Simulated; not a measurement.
Molecule: SbBr, net charge 0, triplet state. 
Structure (B3LYP-D3(BJ)/def2-TZVP minimum search):
SMILES: [Br][Sb]
```xyz
2

Sb     0.0000     0.0000    -1.0242
Br     0.0000     0.0000     1.4924
```
Charge 0, spin multiplicity 3.

Property: vertical electron affinity (to the doublet state of charge -1; a negative value means that the extra electron is unbound and the number depends on the basis; each state is the SCF solution reached for its spin), in eV. Cores are frozen in MP2, double hybrids, RPA and coupled cluster. Open shells: UHF or UKS. Spin-orbit coupling is left out. Frozen are the shells of the preceding noble gas and the d and f shells that filled before the atom's block. Past Kr the def2 sets carry scalar-relativistic core potentials. Rows without aug- sets lack part of the diffuse shells that anions need, so they hang on the basis. Basis-set limits of correlation are two-point, X^-3; Hartree-Fock from the larger set.

| level | program | vertical electron affinity (eV) | minus last row |
|---|---|---|---|
| SVWN5/def2-TZVPD | unnamed code | 1.48 | 0.09 |
| PBE/def2-TZVPD | unnamed code | 1.24 | -0.15 |
| B3LYP/def2-TZVPD | unnamed code | 1.38 | -0.01 |
| CAM-B3LYP/def2-TZVPD | unnamed code | 1.41 | 0.02 |
| wB97M-V/def2-TZVPD | unnamed code | 1.35 | -0.04 |
| wB97X-V/def2-TZVPD | unnamed code | 1.41 | 0.02 |
| CCSD/def2-QZVPPD | unnamed code | 1.28 | -0.11 |
| CCSD/CBS(def2-TZVPPD,def2-QZVPPD) | unnamed code | 1.34 | -0.05 |
| CCSD(T)/def2-SVPD | unnamed code | 0.87 | -0.52 |
| CCSD(T)/CBS(def2-TZVPPD,def2-QZVPPD) | unnamed code | 1.39 | 0.00 |
